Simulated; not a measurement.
Polarisability of the polonium ion Po4+, [Hg], at imaginary frequency. Calculated with a radial shooting solver on a logarithmic mesh with Libxc functionals: scalar-relativistic Kohn-Sham, exchange-only LDA, spin-polarised, spherical densities, finite nucleus; Fermi nuclear charge, rms radius 5.5628 fm. Response by self-consistent Sternheimer equations with the Hartree and adiabatic exchange-only LDA kernel, the relativistic mass of each level held fixed and spin-orbit coupling left out.

w (hartree)  alpha1(iw) (bohr^3)  alpha2(iw) (bohr^5)
0.00266                    7.233                16.57
0.0143                     7.231                16.57
0.0360                     7.217                16.56
0.0697                     7.172                16.52
0.118                      7.061                16.42
0.186                      6.828                16.20
0.280                      6.398                15.74
0.413                      5.711                14.89
0.605                      4.786                13.40
0.892                      3.748                11.09
1.35                       2.731                8.140
2.12                       1.793                5.128
3.59                      0.9739                2.660
6.94                      0.3862               0.9997
17.5                     0.09575               0.1990

Static values: alpha1 = 7.233 bohr^3 (1.072 angstrom^3; uncoupled 13.67), alpha2 = 16.57 bohr^5, alpha3 = 91.25 bohr^7.

The calculation behind this took 1.3 s of wall time on one thread (processor not recorded).
